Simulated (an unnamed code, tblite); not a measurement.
Cost and result up the ladder for trans-PdH2(CNMe)2 (C4H8N2Pd) (15 atoms). The state is a singlet with charge 0. Geometry: PBE-D4/def2-SVP.

```xyz
15

Pd    0.000   -0.001    0.001
H    -0.788    1.264   -0.695
C    -0.429   -1.105   -1.520
N    -0.691   -1.782   -2.453
C    -0.999   -2.588   -3.564
H    -0.944   -1.997   -4.501
H    -2.027   -2.995   -3.468
H    -0.291   -3.439   -3.639
H     0.788   -1.266    0.696
C     0.428    1.103    1.520
N     0.691    1.781    2.453
C     0.999    2.588    3.564
H     1.991    3.067    3.425
H     1.032    1.980    4.491
H     0.240    3.387    3.689
```

The unnamed code on 4 threads of Intel Xeon Platinum 8259CL on a shared host; xTB runs through tblite. Times are rough, summed over both states, and most runs start from the orbitals of an earlier one. B2PLYP/def2-TZVP serves as the yardstick here, not as an exact answer. Differences are given only for rows in sets of like size (and for xTB, whose basis is part of the method), since another set adds its own error. The other state is a triplet at its own geometry.

In the def2 sets Pd takes a core potential, while STO-3G treats all electrons; there is no spin–orbit coupling. The xTB rows come from tblite. Correlated methods freeze 6 core orbitals; core or outer-core shells of Pd are correlated, in sets that lack core-valence functions. The name describes the singlet; other states may take another shape.

Correlated methods converge slowly with the basis.

xTB has no spin-polarisation term.

| level | functions | wall time | triplet − singlet (eV) | difference from B2PLYP/def2-TZVP (eV) | remarks |
| --- | --- | --- | --- | --- | --- |
| GFN2-xTB | 41 | – | 2.68 | 0.86 | – |
| GFN1-xTB | 49 | – | 2.49 | 0.68 | – |
| HF/STO-3G | 65 | 3.3 s | 0.16 | – | spin-contaminated (⟨S²⟩ 2.13) (triplet) |
| PBE-D4/def2-TZVP | 274 | 11 s | 1.65 | -0.16 | – |
| r2SCAN-D4/def2-TZVP | 274 | 19 s | 1.64 | -0.18 | – |
| PBE0-D4/def2-TZVP (with forces) | 274 | 21 s | 1.76 | -0.05 | – |
| MP2/def2-TZVP | 274 | 22 s | 1.91 | 0.10 | test for broken spin undecided (singlet) |
| BHLYP-D4/def2-TZVP | 274 | 23 s | 1.89 | 0.08 | – |
| B2PLYP/def2-TZVP | 274 | 32 s | 1.81 | 0.00 | test for broken spin undecided (singlet) |
